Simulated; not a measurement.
Reactions of CH8ClNSi2, SMILES `N[SiH]([SiH3])CCl`.

Program: an electronic-structure code. Geometries: PBE0-D4/def2-TZVP. ΔE: electronic, gas phase. CCSD(T)/CBS is the MP2 limit (def2-TZVPP, def2-QZVPP) plus CCSD(T) − MP2 in def2-TZVPP, frozen cores. This one scheme is used for every species. Double bonds are as drawn, so ΔE can hold a change between cis and trans. DFT in def2-TZVPP. B3LYP here is the variant with VWN-RPA as its local correlation; programs differ in this. Triplets are unrestricted, without spin–orbit coupling. For Ge outer-core shells are correlated without core-valence functions, which leaves a few kJ/mol of doubt a bond. Scalar relativity is left out up to krypton. Each species was taken in one conformer, which may not be the lowest.

```tsv
reaction	ωB97M-V (kJ/mol)	ωB97X-V (kJ/mol)	B3LYP-D4 (kJ/mol)	CCSD/CBS(def2) (kJ/mol)	CCSD(T)/CBS(def2) (kJ/mol)
`N[SiH]([SiH3])CCl` → `NC[SiH2][SiH2]Cl`	-25	-26	-23	-25	-23
`N[SiH]([SiH3])CCl` + `O[SiH](O)S` → `O[SiH](O)S[SiH3]` + `N[SiH2]CCl`	-71	-66	-65	-69	-69
`N[SiH]([SiH3])CCl` + BH₃ → `BCCl` + `N[SiH2][SiH3]`	-9	-10	-10	-8	-6
`N[SiH]([SiH3])CCl` + H₂ → `N[SiH2]CCl` + SiH₄	-29	-27	-24	-30	-24
`N[SiH]([SiH3])CCl` + `N/C=C\F` → `[SiH3][SiH2]CCl` + `N/C=C(\N)F`	88	84	88	94	93
`N[SiH]([SiH3])CCl` → `[CH2]` (triplet) + `N[SiH]([SiH3])Cl`	297	305	288	282	295
`N[SiH]([SiH3])CCl` + `O=CBO[SiH3]` → `[SiH3]BO[SiH3]` + `N[SiH](C=O)CCl`	32	32	31	32	33
`N[SiH]([SiH3])CCl` → `[SiH3]CN[SiH2]Cl`	-96	-92	-92	-94	-91
`N[SiH]([SiH3])CCl` + CH₃NH₂ → `CN[SiH](N)[SiH3]` + `CCl`	-62	-62	-65	-63	-62
`N[SiH]([SiH3])CCl` + `[SH][GeH3]` → `N[SiH]([SiH3])S` + `Cl[CH2][GeH3]`	-3	-3	-3	-7	-7
```

Largest T1 diagnostic: 0.015, for `O=CBO[SiH3]`.

Wall times of runs on species here (2 to 15 atoms): PBE0-D4/def2-TZVPP single point (25 runs), 0.05 to 7.5 s each on 2 to 4 threads, plus one NVIDIA H100 GPU for 2 of the runs; PBE0-D4/def2-TZVP vibrational analysis (18 runs), 0.15 s to 3.4 min each on 2 to 4 threads. They ran on various AMD EPYC, Arm Neoverse and Intel Xeon processors (where recorded). Some hosts and some GPUs were shared with other jobs. The program was a development build.
